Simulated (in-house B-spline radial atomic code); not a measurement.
**Binding energies in Hs5+**

NIST's tabulated ground configuration is [Rn] 5f14 6d3; each binding energy is the energy of the ion with one electron taken from that subshell, relaxed, less that of the parent. Method: Dirac-Hartree-Fock, average of configuration, Fermi nucleus of rms radius 5.96664 fm. Calculated with a radial B-spline atomic code at the basis-set limit. Energies include first-order Breit, QED and recoil terms.

```json
{"subshell": "1s", "X-ray name": "K", "binding energy (eV)": "173098", "-ε (eV)": "174540.0", "relaxation (eV)": "123.6"}
{"subshell": "2s", "X-ray name": "L1", "binding energy (eV)": "34831.8", "-ε (eV)": "35107.8", "relaxation (eV)": "73.2"}
{"subshell": "2p1/2", "X-ray name": "L2", "binding energy (eV)": "33774.3", "-ε (eV)": "34065.6", "relaxation (eV)": "80.7"}
{"subshell": "2p3/2", "X-ray name": "L3", "binding energy (eV)": "25056.7", "-ε (eV)": "25227.2", "relaxation (eV)": "70.0"}
{"subshell": "3s", "X-ray name": "M1", "binding energy (eV)": "9362.7", "-ε (eV)": "9449.7", "relaxation (eV)": "42.4"}
{"subshell": "3p1/2", "X-ray name": "M2", "binding energy (eV)": "8871.3", "-ε (eV)": "8961.6", "relaxation (eV)": "44.6"}
{"subshell": "3p3/2", "X-ray name": "M3", "binding energy (eV)": "6766.7", "-ε (eV)": "6826.7", "relaxation (eV)": "38.8"}
{"subshell": "4s", "X-ray name": "N1", "binding energy (eV)": "2699.5", "-ε (eV)": "2732.6", "relaxation (eV)": "21.2"}
{"subshell": "4p1/2", "X-ray name": "N2", "binding energy (eV)": "2465.1", "-ε (eV)": "2498.5", "relaxation (eV)": "21.6"}
{"subshell": "4p3/2", "X-ray name": "N3", "binding energy (eV)": "1870.2", "-ε (eV)": "1893.5", "relaxation (eV)": "18.5"}
{"subshell": "4f5/2", "X-ray name": "N6", "binding energy (eV)": "931.1", "-ε (eV)": "951.2", "relaxation (eV)": "19.9"}
{"subshell": "4f7/2", "X-ray name": "N7", "binding energy (eV)": "903", "-ε (eV)": "922.0", "relaxation (eV)": "19.5"}
{"subshell": "5s", "X-ray name": "O1", "binding energy (eV)": "729", "-ε (eV)": "741.3", "relaxation (eV)": "9.1"}
{"subshell": "5p1/2", "X-ray name": "O2", "binding energy (eV)": "626", "-ε (eV)": "637.8", "relaxation (eV)": "8.8"}
{"subshell": "5p3/2", "X-ray name": "O3", "binding energy (eV)": "463.9", "-ε (eV)": "471.9", "relaxation (eV)": "7.0"}
{"subshell": "6s", "X-ray name": "P1", "binding energy (eV)": "174.9", "-ε (eV)": "177.6", "relaxation (eV)": "2.0"}
{"subshell": "6p1/2", "X-ray name": "P2", "binding energy (eV)": "137.6", "-ε (eV)": "139.9", "relaxation (eV)": "1.8"}
{"subshell": "5f5/2", "X-ray name": "-", "binding energy (eV)": "111.2", "-ε (eV)": "115.4", "relaxation (eV)": "4.4"}
{"subshell": "5f7/2", "X-ray name": "-", "binding energy (eV)": "106.8", "-ε (eV)": "110.7", "relaxation (eV)": "4.1"}
{"subshell": "6p3/2", "X-ray name": "P3", "binding energy (eV)": "104.4", "-ε (eV)": "105.6", "relaxation (eV)": "1.1"}
{"subshell": "6d", "X-ray name": "-", "binding energy (eV)": "61.71", "-ε (eV)": "62.18", "relaxation (eV)": "0.47"}
```

Relaxation = -ε minus the binding energy without Breit, QED and recoil terms.

Emission lines follow as differences of binding energies, with λ = 12398.42 eV·Å / E:

```csv
line,holes,energy (eV),wavelength (Å)
K-L3,1s → 2p3/2,148041.1,0.08375
K-L2,1s → 2p1/2,139323.5,0.08899
K-M3,1s → 3p3/2,166331.1,0.074541
L1-M3,2s → 3p3/2,28065.1,0.44177
L3-M1,2p3/2 → 3s,15694.0,0.79001
```

(1) What screening constant σ does Moseley's law, E = (3/4)·13.6057 eV·(Z - σ)², need for K-L3?

Moseley's non-relativistic formula needs a falling, then negative, screening constant for heavy elements, because relativity binds the 1s electron more strongly than the formula allows.

(2) What does it cost to remove both a 4p3/2 and a 6p1/2 electron?

(3) What does it cost to remove both a 4p3/2 and a 4f7/2 electron?

(4) What does it cost to remove both a 3p1/2 and a 6p3/2 electron?

Answers

(1) σ = -12.45.

(2) 2028.4 eV, which is 20.6 eV more than the two single binding energies together.

(3) 2821.3 eV, which is 48.19 eV more than the two single binding energies together.

(4) 8994.4 eV, which is 18.67 eV more than the two single binding energies together.

Timing: 41 timed runs behind this needed 1.3 to 1.9 s of wall time each (median 1.4 s), on one thread (processor not recorded).
